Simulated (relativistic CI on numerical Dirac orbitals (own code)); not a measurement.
Calculated at this level of theory: Dirac-Coulomb-Breit CI, orbitals from a KLI potential per configuration, a model potential for QED, unscaled Slater integrals (own radial code, finite nucleus).

The strongest absorption lines from the ground level of an ion, among the configurations computed and to levels below about 8720 eV (vacuum wavelength in Å, gf): 1.5022 (0.25), 2.0060 (1.3), 2.0565 (0.13), 2.1266 (4.4), 2.2603 (4.2), 2.5935 (0.34), 2.6314 (0.47), 2.8711 (0.26).

Which ion is it?
A. Hs⁸⁰⁺
B. Md⁷³⁺
C. Hs⁸²⁺
D. Hs⁷⁸⁺

A. Hs⁸⁰⁺ has 28 electrons and the ground level 3p6.3d10 1S_0; the strongest line goes to 3p6.3d9.4f 1P°_1. The pattern of lines fixes the number of electrons, and along that sequence the line energies rise steadily with the charge (about as its square where n changes within one kind of shell, about linearly where n is kept but much faster in heavy ions where fine structure, which grows about as Z⁴, sets the gap, and irregularly where shells cross), which fixes Z. Configurations outside the model, such as inner-shell arrays, can give stronger lines. At this charge energies of transitions that change n are usually good to better than 1 %, and those within a shell (Δn = 0) to a few per cent.

LS names give the leading component of a level, which can be under half, so a name can repeat, a term be missing and a line seem to break the LS rules.

The calculation behind this took 1.5 s of wall time on one thread (processor not recorded).
